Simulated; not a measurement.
Species: CH$_{3}$FSi, charge 0, singlet. This is a silylene with a singlet ground state. CH3FSi (SMILES C[Si]F).
B3LYP-D3(BJ)/def2-TZVP minimum from the program:
```xyz
6

Si    -0.2003    -0.0742     0.6431
F     -0.1777    -1.2865    -0.4427
C      0.4447     1.3119    -0.4757
H      0.5223     2.2683     0.0451
H     -0.2190     1.4333    -1.3399
H      1.4317     1.0438    -0.8707
```

Total energies in cc-pV(D+d)Z, 18 correlated electrons, 7 frozen orbitals. Open shells are spin-unrestricted; no spin-orbit coupling. Cores are frozen in correlated methods. No relativity. The restricted determinant of CH3FSi (C[Si]F, singlet) is unstable towards broken spin symmetry in at least one set run.

| method | program | energy (Eh) | minus CCSDT(Q) (mEh) |
|---|---|---|---|
| HF | unnamed code | -428.00944 | 458.59 |
| MP2 | unnamed code | -428.42297 | 45.05 |
| CCSD | unnamed code | -428.45584 | 12.19 |
| CCSD(T) | unnamed code | -428.46622 | 1.80 |
| CCSDT(Q) | unnamed code | -428.46802 | 0.00 |

Rough core times of the program's runs on a shared machine: CCSD(T) under 20 s, CCSDT(Q) 2 min.
